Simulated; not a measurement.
## Telling isomers of C2HBeO apart by their spectra

These gas-phase data were calculated for one isomer of C2HBeO at BLYP-D3(BJ)/def2-SVP (harmonic, unscaled wavenumbers; equilibrium rotational constants with average atomic masses):

| Item | Value |
| --- | --- |
| rotational constants | 5.01 GHz |
| all wavenumbers above 1500 cm⁻¹ | 3416, 2226 |

Candidates:

(1) `[Be][CH]=C=O`, a doublet
(2) `[Be][O]C#C`, a doublet
(3) `[BeH][C]=C=O`, a doublet

Task: Which candidate do the data belong to?

Result: Candidate (2). The band at 3416 cm⁻¹ lies where the ≡C–H stretch is expected; (1), (3) have no mode between 3300 and 3560 cm⁻¹.

The same quantities for all candidates:

```
     rotational constants (GHz)  wavenumbers above 1500 cm⁻¹  E above the lowest, BLYP-D3(BJ)/def2-SVP (kcal/mol)
(1)          50.15, 5.65, 5.078                   3079, 2151                                                  0.0
(2)                        5.01                   3416, 2226                                                 10.5
(3)                       4.091                   2182, 2057                                                  3.2
```

Open shells are spin-unrestricted. Programs: an electronic-structure code.

Cost: 6 timed runs behind this (inputs of 5 atoms) needed 23 s to 6.8 min of wall time each (median 83 s), on one thread of AMD EPYC (Zen 3). Launch command: `dft run input.yaml --threads 1 --pin off --max-ram 2610MiB --events-out events.jsonl --progress --plain --runs-dir runs`. The hosts were shared, and the program was a development build.
